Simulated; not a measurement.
Reactions of `N#COCF`.

Calculated with an electronic-structure code (gas phase, PBE0-D4/def2-TZVP geometries, no zero-point term in ΔE). CBS: MP2 limit from def2 TZ/QZ plus the TZ coupled-cluster correction, frozen cores. Small cases extrapolate CCSD(T) itself. DFT in def2-TZVPP. Open shells (•) are unrestricted, without spin–orbit coupling. Spin–orbit coupling would lower the free atoms: a little for C, F, O. Elements past krypton have def2 core potentials. Bonds to In are less sure, by a few kJ/mol each and by 10 to 20 or more in all where they break to atoms, as the def2 sets lack core-valence functions. Each species was taken in one conformer, which may not be the lowest.

| reaction | B2PLYP (kJ/mol) | HF/CBS(def2) (kJ/mol) | r2SCAN-D4 (kJ/mol) |
| --- | --- | --- | --- |
| `N#COCF` + `OCF` → `FCOCF` + `N#CO` | -12 | -12 | -14 |
| `N#COCF` → `FC1=NCO1` | 31 | 47 | 6 |
| `N#COCF` → `N=C(F)C=O` | -48 | -39 | -61 |
| `N#COCF` → 2 C• + F• + 2 H• + N• + O• | 2933 | 1899 | 2954 |
| `N#COCF` + H₂ → `COC#N` + H–F | -85 | -89 | -77 |
| `N#COCF` + `[OH][InH][F]` → `N#C[O][InH][F]` + `OCF` | -48 | -61 | -51 |
| `N#COCF` + H₂O → `N#COCO` + H–F | -7 | -1 | -8 |
| `N#COCF` → `[CH]F` + `N#CO` | 348 | 312 | 369 |
| `N#COCF` → `NC(F)=C=O` | 32 | 61 | 13 |
| `N#COCF` → `N=C=C(O)F` | 85 | 113 | 65 |

Question: Give the CCSD(T)/CBS values in the same order. (Estimate.)

Answer: the program gave: -14, 21, -50, 2940, -92, -46, -9, 347, 37, 84 kJ/mol.

Largest T1 diagnostic: 0.018, for `[CH]F`.

Extrapolated directly: `N#COCF` → 2 C• + F• + 2 H• + N• + O•; `N#COCF` → `[CH]F` + `N#CO`.

Wall times of runs on species here (2 to 9 atoms): PBE0-D4/def2-TZVPP single point (16 runs), 0.05 to 3.5 s each; r2SCAN-D4/def2-TZVPP single point (16 runs), 0.2 to 6.5 s each; PBE0-D4/def2-TZVP relaxation (16 runs), 0.15 s to 2.5 min each; PBE0-D4/def2-TZVP vibrational analysis (14 runs), 0.15 s to 2.2 min each. They ran on 2 threads of various AMD EPYC, Arm Neoverse and Intel Xeon processors (where recorded). Some hosts were shared with other jobs. The program was a development build.
